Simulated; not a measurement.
One start relaxed at several levels (unnamed code in def2-TZVP; correlated levels with the program's default frozen cores; PBE unrestricted, r2SCAN unrestricted, B3LYP (VWN5) unrestricted, PBE0 unrestricted, CCSD(T) unrestricted): HO (charge +1), multiplicity 1.

```xyz
2

O      0.5237     0.0099    -0.0153
H     -0.5237    -0.0099     0.0153
```
Charge +1, spin multiplicity 1.

CCSD(T) started from a stationary point reached with PBE0/def2-TZVP. Bonds are judged by distance (1.2 times the sum of covalent radii, 1.32 for bridging hydrogen, 1.5 where pieces are held stiffly; atoms across a flat four-ring of two O, N, S or halogen bridges, and doubly bridged s-block atoms, are not joined).

The multiplicity alone is fixed; the levels may sit in different spatial states.

```json
[
 {"level": "PBE", "first stationary point": "minimum", "lowering from it (kcal/mol)": "0.0", "final structure": "same bonds", "point group": "C∞v", "O–H bonds (Å)": "1.051", "lowest mode (cm⁻¹)": "2949", "rough cost (core-s, shared machine)": "10"},
 {"level": "r2SCAN", "first stationary point": "minimum", "lowering from it (kcal/mol)": "0.0", "final structure": "same bonds", "point group": "C∞v", "O–H bonds (Å)": "1.037", "lowest mode (cm⁻¹)": "3074", "rough cost (core-s, shared machine)": "20"},
 {"level": "B3LYP (VWN5)", "first stationary point": "minimum", "lowering from it (kcal/mol)": "0.0", "final structure": "same bonds", "point group": "C∞v", "O–H bonds (Å)": "1.041", "lowest mode (cm⁻¹)": "3037", "rough cost (core-s, shared machine)": "8"},
 {"level": "PBE0", "first stationary point": "minimum", "lowering from it (kcal/mol)": "0.0", "final structure": "same bonds", "point group": "C∞v", "O–H bonds (Å)": "1.036", "lowest mode (cm⁻¹)": "3104", "rough cost (core-s, shared machine)": "8"},
 {"level": "CCSD(T)", "first stationary point": "minimum", "lowering from it (kcal/mol)": "0.0", "final structure": "same bonds", "point group": "C∞v", "O–H bonds (Å)": "1.035", "lowest mode (cm⁻¹)": "3101", "rough cost (core-s, shared machine)": "30 (from a pre-relaxed start)"}
]
```

PBE: At this level the state lies 18.0 kcal/mol above the end found at multiplicity 3.
PBE, B3LYP (VWN5), PBE0: With <S²> = 1.00, this M_S = 0 solution mixes singlet and triplet and is not a pure singlet.
r2SCAN: At this level the state lies 16.8 kcal/mol above the end found at multiplicity 3.
r2SCAN: With <S²> = 1.01, this M_S = 0 solution mixes singlet and triplet and is not a pure singlet.
B3LYP (VWN5): At this level the state lies 18.2 kcal/mol above the end found at multiplicity 3.
PBE0: At this level the state lies 19.1 kcal/mol above the end found at multiplicity 3.
CCSD(T): At this level the state lies 10.7 kcal/mol above the end found at multiplicity 3.
CCSD(T): With <S²> = 1.01 for the reference, this M_S = 0 solution mixes singlet and triplet and is not a pure singlet.
